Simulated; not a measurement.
The mendelevium ion Md36+, 65 electrons, occupied as [Kr] 4d10 4f14 5s2 5p3.

All-electron calculation, scalar-relativistic Kohn-Sham, PBE, spin-unpolarised, spherical densities, point nucleus. Program: a radial shooting solver on a logarithmic mesh with Libxc functionals.

Energy parts (hartree):
| part | energy |
|---|---|
| total | -35034.0862 |
| kinetic | 43467.0919 |
| electron-nucleus | -87826.1496 |
| Hartree | 9837.8884 |
| exchange-correlation | -512.9169 |

Orbitals (lengths in bohr, moments of r in powers of bohr; r(90%) holds 90 % of the orbital's charge):
| orbital | occ. | eigenvalue (hartree) | r(90%) |
|---|---|---|---|
| 1s | 2 | -5434.900 | 0.0221 |
| 2s | 2 | -1089.641 | 0.0775 |
| 2p | 6 | -877.7626 | 0.0779 |
| 3s | 2 | -314.4261 | 0.188 |
| 3p | 6 | -256.8500 | 0.201 |
| 3d | 10 | -214.7225 | 0.190 |
| 4s | 2 | -114.0777 | 0.388 |
| 4p | 6 | -95.14769 | 0.427 |
| 4d | 10 | -78.94636 | 0.447 |
| 4f | 14 | -62.87182 | 0.440 |
| 5s | 2 | -54.73602 | 0.720 |
| 5p | 3 | -47.70403 | 0.790 |

The highest occupied level is 5p at -1298.1 eV. The density falls to 0.001 e/bohr^3 at r = 1.26 bohr. Summed over all electrons, <r^2> = 5.206 bohr^2, which gives a Langevin (diamagnetic) susceptibility term of -4.12 x 10^-6 cm^3/mol. For comparison, the ionisation energy in NIST's Atomic Spectra Database is 1290 eV (theoretical). In exact Kohn-Sham theory the highest level is minus the ionisation energy, but local and semilocal functionals leave it too shallow, through self-interaction and a potential that decays too fast; potentials with the right tail come closer.

Beside tabulated values, note that spin-unpolarised runs miss the spin-polarisation part of the exchange energy of open shells, and scalar-relativistic runs lack spin-orbit coupling.

Time and hardware: the calculation behind this took 0.15 s on one thread (processor not recorded).
